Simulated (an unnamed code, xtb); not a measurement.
One start relaxed at several levels (xtb for GFN2-xTB, else the unnamed code in def2-TZVP; the unnamed code runs restricted): C3H6F2, drawn as FCCCF.

```xyz
11

C     -0.0549    -0.8269     1.0065
C      0.0664    -0.4108    -0.4582
C      0.0547     1.1084    -0.6149
F      0.1854     1.4377    -1.9515
F     -1.2748    -0.4258     1.5218
H      0.7651    -0.3769     1.6058
H      0.0188    -1.9322     1.0828
H      1.0175    -0.8115    -0.8707
H     -0.7762    -0.8487    -1.0359
H     -0.9011     1.5279    -0.2351
H      0.8990     1.5588    -0.0506
```
Charge 0, spin multiplicity 1.

Bonds are judged by distance (1.2 times the sum of covalent radii, 1.32 for bridging hydrogen, 1.5 where pieces are held stiffly; atoms across a flat four-ring of two O, N, S or halogen bridges, and doubly bridged s-block atoms, are not joined).

```json
[
 {"level": "GFN2-xTB", "first stationary point": "minimum", "lowering from it (kcal/mol)": "0.0", "final structure": "same bonds", "point group": "C1", "C–C bonds (Å)": "1.520 to 1.524", "C–F bonds (Å)": "1.372 to 1.374", "C–H bonds (Å)": "1.091 to 1.096", "lowest mode (cm⁻¹)": "87", "rough cost (core-s, shared machine)": "-"},
 {"level": "PBE0-D3(BJ)", "first stationary point": "minimum", "lowering from it (kcal/mol)": "0.0", "final structure": "same bonds", "point group": "C1", "C–C bonds (Å)": "1.507 to 1.509", "C–F bonds (Å)": "1.383 to 1.386", "C–H bonds (Å)": "1.093 to 1.095", "lowest mode (cm⁻¹)": "95", "rough cost (core-s, shared machine)": "600"}
]
```

GFN2-xTB: Another start of this set ends 9.17 kcal/mol lower at this level (CC(C)(F)F; C2v).
PBE0-D3(BJ): Another start of this set ends 17.3 kcal/mol lower at this level (CC(C)(F)F; C2v).
